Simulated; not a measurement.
Reactions of C₃H₈OSi (`C=C[SiH](C)O`).

Program: an electronic-structure code. Geometries: PBE0-D4/def2-TZVP. ΔE: electronic, gas phase. CCSD(T)/CBS adds triple-zeta CCSD(T) − MP2 to the extrapolated MP2 energy (def2 sets, frozen cores). This one scheme is used for every species. DFT in def2-TZVPP. No spin–orbit coupling; open shells (•) take unrestricted orbitals. One conformer a species, not always the lowest.

```json
{"reaction": "`C=C[SiH](C)O` + NH₃ → `C[SiH](N)O` + `C=C`", "ωB97X-V (kJ/mol)": "-61", "CCSD(T)/CBS(def2) (kJ/mol)": "-61"}
{"reaction": "`C=C[SiH](C)O` + `C[SiH](O)O[SiH](O)O` → `C=C[Si@@H](O)O[Si@@H](C)O` + `C[SiH](O)O`", "ωB97X-V (kJ/mol)": "3", "CCSD(T)/CBS(def2) (kJ/mol)": "4"}
{"reaction": "`C=C[SiH](C)O` → `[CH3]`• + `C=C[SiH]O`•", "ωB97X-V (kJ/mol)": "404", "CCSD(T)/CBS(def2) (kJ/mol)": "403"}
{"reaction": "`C=C[SiH](C)O` + H₂S → `C=C[SiH](C)S` + H₂O", "ωB97X-V (kJ/mol)": "32", "CCSD(T)/CBS(def2) (kJ/mol)": "27"}
{"reaction": "`C=C[SiH](C)O` → `C=C` + `C[Si]O`", "ωB97X-V (kJ/mol)": "197", "CCSD(T)/CBS(def2) (kJ/mol)": "188"}
{"reaction": "`C=C[SiH](C)O` + `N[SiH]([SiH3])S` → `CS[SiH](N)[SiH3]` + `C=C[SiH2]O`", "ωB97X-V (kJ/mol)": "56", "CCSD(T)/CBS(def2) (kJ/mol)": "58"}
```

Largest T1 diagnostic: 0.027, for `C=C[SiH]O`•, so its coupled-cluster energy is less sure.

Wall-clock times of runs on species here: PBE0-D4/def2-TZVP vibrational analysis (13 runs), 0.8 s to 6.3 min each. They ran on 2 to 4 threads of various AMD EPYC, Arm Neoverse and Intel Xeon processors (where recorded). Some shared hosts; development build.
